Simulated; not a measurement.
Starting geometry of a relaxation: [SiHCl3]+ (intended: bonds Si1–Cl2, Si1–Cl3, Si1–Cl4, Si1–H5), every atom displaced at random, sigma 0.10 A.

```xyz
5

Si    -0.0080    -0.0407    -0.0030
Cl    -1.2224    -1.4546    -0.4958
Cl    -0.7175     1.9046    -0.3953
Cl     1.9020    -0.3988    -0.7050
H      0.0459    -0.0105     1.5991
```
Charge +1, spin multiplicity 2.

Calculation: PBE0/def2-TZVP, unrestricted as run.

After 14 energy evaluations the energy has fallen by 7.87 kcal/mol and the intended bonds are there. The end point (Cs): minimum.

Final geometry:
Distances (Å): Si1–Cl2 1.969, Si1–Cl3 2.012, Si1–Cl4 1.969, Si1–H5 1.631; angles (°): Cl2–Si1–Cl3 117.5, Cl2–Si1–Cl4 119.2, Cl2–Si1–H5 105.7, Cl3–Si1–Cl4 117.5, Cl3–Si1–H5 81.9, Cl4–Si1–H5 105.7.

Another start of this set ends 8.46 kcal/mol lower at this level (bonds 1 Cl–H, 3 Cl–Si; C1). At the end point <S²> = 0.76. Bonds are judged by distance (1.2 times the sum of covalent radii, 1.32 for bridging hydrogen, 1.5 where pieces are held stiffly; atoms across a flat four-ring of two O, N, S or halogen bridges, and doubly bridged s-block atoms, are not joined).
